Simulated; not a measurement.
Species: Po. Configuration: [Hg] 6p4.

All-electron calculation, scalar-relativistic Kohn-Sham, r2SCAN, spin-polarised, spherical densities, finite nucleus; open shells are filled with parallel spins first (spin-orbit coupling, left out, can overturn this in heavy ions); meta-GGA in the generalised Kohn-Sham scheme; Fermi nuclear charge, rms radius 5.5628 fm. Program: a radial shooting solver on a logarithmic mesh with Libxc functionals.

Energy parts (eV):
total: -603768.92
kinetic: 686802.81
electron-nucleus: -1510595.95
Hartree: 231000.99
exchange-correlation: -10976.77

Orbitals (lengths in bohr, moments of r in powers of bohr; <r^-3> diverges for s and p1/2; r(90%) holds 90 % of the orbital's charge):
1s up: occ. 1; eigenvalue (eV) -93323.14; r(90%) 0.0285; <r> 0.01554; <r^2> 0.0003357
1s down: occ. 1; eigenvalue (eV) -93323.09; r(90%) 0.0285; <r> 0.01554; <r^2> 0.0003357
2s up: occ. 1; eigenvalue (eV) -16875.14; r(90%) 0.102; <r> 0.06538; <r^2> 0.005074
2s down: occ. 1; eigenvalue (eV) -16875.14; r(90%) 0.102; <r> 0.06538; <r^2> 0.005074
2p up: occ. 3; eigenvalue (eV) -14396.09; <r^-3> 32580; r(90%) 0.0975; <r> 0.05968; <r^2> 0.004360
2p down: occ. 3; eigenvalue (eV) -14396.07; <r^-3> 32580; r(90%) 0.0975; <r> 0.05968; <r^2> 0.004360
3s up: occ. 1; eigenvalue (eV) -4108.110; r(90%) 0.247; <r> 0.1686; <r^2> 0.03253
3s down: occ. 1; eigenvalue (eV) -4108.096; r(90%) 0.247; <r> 0.1686; <r^2> 0.03253
3p up: occ. 3; eigenvalue (eV) -3399.405; <r^-3> 7648; r(90%) 0.256; <r> 0.1710; <r^2> 0.03392
3p down: occ. 3; eigenvalue (eV) -3399.385; <r^-3> 7647; r(90%) 0.256; <r> 0.1710; <r^2> 0.03392
3d up: occ. 5; eigenvalue (eV) -2696.050; <r^-3> 910.7; r(90%) 0.240; <r> 0.1552; <r^2> 0.02816
3d down: occ. 5; eigenvalue (eV) -2696.030; <r^-3> 910.7; r(90%) 0.240; <r> 0.1552; <r^2> 0.02816
4s up: occ. 1; eigenvalue (eV) -962.8319; r(90%) 0.529; <r> 0.3700; <r^2> 0.1544
4s down: occ. 1; eigenvalue (eV) -962.7913; r(90%) 0.529; <r> 0.3700; <r^2> 0.1544
4p up: occ. 3; eigenvalue (eV) -729.7144; <r^-3> 1903; r(90%) 0.571; <r> 0.3950; <r^2> 0.1772
4p down: occ. 3; eigenvalue (eV) -729.6734; <r^-3> 1903; r(90%) 0.571; <r> 0.3950; <r^2> 0.1772
4d up: occ. 5; eigenvalue (eV) -465.0096; <r^-3> 202.2; r(90%) 0.615; <r> 0.4141; <r^2> 0.1977
4d down: occ. 5; eigenvalue (eV) -464.9622; <r^-3> 202.2; r(90%) 0.615; <r> 0.4141; <r^2> 0.1977
4f up: occ. 7; eigenvalue (eV) -174.9827; <r^-3> 42.03; r(90%) 0.677; <r> 0.4291; <r^2> 0.2192
4f down: occ. 7; eigenvalue (eV) -174.9276; <r^-3> 42.04; r(90%) 0.676; <r> 0.4291; <r^2> 0.2191
5s up: occ. 1; eigenvalue (eV) -174.9941; r(90%) 1.15; <r> 0.8118; <r^2> 0.7376
5s down: occ. 1; eigenvalue (eV) -174.8667; r(90%) 1.15; <r> 0.8122; <r^2> 0.7383
5p up: occ. 3; eigenvalue (eV) -108.7147; <r^-3> 371.2; r(90%) 1.32; <r> 0.9221; <r^2> 0.9574
5p down: occ. 3; eigenvalue (eV) -108.6394; <r^-3> 370.6; r(90%) 1.32; <r> 0.9222; <r^2> 0.9572
5d up: occ. 5; eigenvalue (eV) -34.1118; <r^-3> 27.39; r(90%) 1.77; <r> 1.178; <r^2> 1.603
5d down: occ. 5; eigenvalue (eV) -33.9272; <r^-3> 27.61; r(90%) 1.75; <r> 1.170; <r^2> 1.578
6s up: occ. 1; eigenvalue (eV) -18.0296; r(90%) 3.04; <r> 2.083; <r^2> 4.908
6s down: occ. 1; eigenvalue (eV) -16.5145; r(90%) 3.00; <r> 2.056; <r^2> 4.787
6p up: occ. 3; eigenvalue (eV) -6.4786; <r^-3> 33.15; r(90%) 4.15; <r> 2.774; <r^2> 8.818
6p down: occ. 1; eigenvalue (eV) -4.8170; <r^-3> 32.50; r(90%) 4.33; <r> 2.849; <r^2> 9.421

The highest occupied level is 6p down at -4.817 eV. Summed over all electrons, <r^2> = 75.70 bohr^2, which gives a Langevin (diamagnetic) susceptibility term of -60 x 10^-6 cm^3/mol. Spin moment in Bohr magnetons: 2. The spin density at the nucleus is -17.93 e/bohr^3 (1s -1.08, 2s 0.50, 3s 0.68, 4s 0.61, 5s 3.07, 6s -21.71). For comparison, the ionisation energy in NIST's Atomic Spectra Database is 8.418 eV (measured). In exact Kohn-Sham theory the highest level is minus the ionisation energy, but local and semilocal functionals leave it too shallow, through self-interaction and a potential that decays too fast; potentials with the right tail come closer.

Run time: the run behind this needed 0.2 s of wall time on one thread (processor not recorded).
